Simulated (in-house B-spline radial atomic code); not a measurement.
How numerical settings move a run on Mc3+, [Rn] 5f14 6d10 7s2. Computed with a B-spline radial code for spherical atoms: Dirac-Kohn-Sham LDA VWN5, spherical fractional occupations, Fermi nucleus of rms radius 6.10357 fm.

Command:
```bash
python run_scf.py task.json out
```
Settings of the sound reference run:
```
Z                115
electrons        112
configuration    [Rn] 5f14 6d10 7s2
hamiltonian      dirac
method           lda,vwn
spin_polarised   False
nucleus          fermi
rms_radius       6.103573
mass_number      290
atomic_mass      290.1962
speed_of_light   137.036
knot_spacing     0.22
spline_order     8
gauss_points     12
box_radius       16.22
max_iterations   70
damping          0.5
damped_steps     3
diis_vectors     10
tolerance        1e-08
start            Thomas-Fermi
```

Cost of the run: 2.6 s on 1 thread of Arm Neoverse N1, with other jobs on the host.

It converges in 10 iterations to -50953.326841 hartree, with 7s1/2 at -43.4032 eV. The other runs change the listed settings, some to values that make no sense; their results aren't properties of the atom or ion. Radii are in bohr (the nuclear one in fm), a minus after a letter asks for a j subshell, and «unchanged» means within 1e-8 hartree. The run stops when the residual is below 10 × tolerance × max(1, Z/10), or a noise floor if that is larger, and the energy moves by less than 1e-8 × √|E| hartree; so very loose and very tight tolerances often act alike.

| changed settings | outcome |
| --- | --- |
| knot_spacing = 0.15, first_knot = 8.7e-06, max_iterations = 50, diis_vectors = 1, start = bare nucleus | not converged after 50 iterations, last residual 2.7e+00, last energy +2.50e+02 hartree from the reference |
| box_radius = 4.87 | converged in 10 iterations, energy +5.17e-03 hartree from the reference, 7s1/2 level +1.3e-01 eV (the program warns: 7s1/2 reaches the box edge; 6p3/2 reaches the box edge) |
| box_radius = 8.11 | converged in 10 iterations, energy +2.90e-07 hartree from the reference, 7s1/2 level +1.6e-05 eV (the program warns: 7s1/2 reaches the box edge) |
| max_iterations = 50, damped_steps = 1, start = bare nucleus | converged in 13 iterations, energy unchanged, 7s1/2 level +4.1e-07 eV |
| box_radius = 2.43 | converged in 10 iterations, energy +3.89e+00 hartree from the reference, 7s1/2 level +3.1e+01 eV (the program warns: 7s1/2 reaches the box edge; 5d3/2 reaches the box edge) |
| box_radius = 1.62 | converged in 9 iterations, energy +4.36e+01 hartree from the reference, 7s1/2 level +2.2e+02 eV (the program warns: 7s1/2 has a positive eigenvalue: unbound, held by the box; 6d3/2 has a positive eigenvalue: unbound, held by the box) |
| max_iterations = 3 | not converged after 3 iterations, last residual 1.7e-01, last energy +1.64e-01 hartree from the reference |
| max_iterations = 12 | converged in 10 iterations, energy unchanged |
| gauss_points = 8, box_radius = 3.24, max_iterations = 75, diis_vectors = 2, start = bare nucleus | converged in 19 iterations, energy +4.44e-01 hartree from the reference, 7s1/2 level +5.5e+00 eV (the program warns: 7s1/2 reaches the box edge; 6s1/2 reaches the box edge) |
| electrons = 120, configuration = [Rn] 5f14 6d10 7s2 9s2 9p6, max_iterations = 60 | converged in 13 iterations to -50953.0139 hartree, a different physical problem (warning: 9s1/2 has a positive eigenvalue: unbound, held by the box) |
| method = revtpss,revtpss | stopped with error: meta-GGAs are not served with the Dirac Hamiltonian |
| start = bare nucleus | converged in 12 iterations, energy unchanged, 7s1/2 level -4.2e-07 eV |
| box_radius = 0.65 | converged in 8 iterations, energy +2.56e+03 hartree from the reference, 7s1/2 level +5.2e+03 eV (the program warns: 7s1/2 has a positive eigenvalue: unbound, held by the box; 5s1/2 has a positive eigenvalue: unbound, held by the box) |
| max_iterations = 8 | not converged after 8 iterations, last residual 9.2e-05, last energy +1.77e-07 hartree from the reference |

**Question.** What happens with knot_spacing = 0.3, max_iterations = 3, damping = 0.95, tolerance = 0.0001?

**Answer.** Not converged after 3 iterations, last residual 5.4e-01, last energy +1.68e+00 hartree from the reference.

**Question.** What happens with max_iterations = 5?

**Answer.** Not converged after 5 iterations, last residual 1.6e-02, last energy +2.68e-03 hartree from the reference.

**Question.** What happens with electrons = 115, configuration = [Rn] 5f14 6d10 7s2 8s3, max_iterations = 100?

**Answer.** Stopped with error: shell 8s holds at most 2 electrons.

**Question.** What happens with box_radius = 0.97?

**Answer.** Converged in 9 iterations, energy +5.22e+02 hartree from the reference, 7s1/2 level +1.5e+03 eV (the program warns: 7s1/2 has a positive eigenvalue: unbound, held by the box; 5d3/2 has a positive eigenvalue: unbound, held by the box).
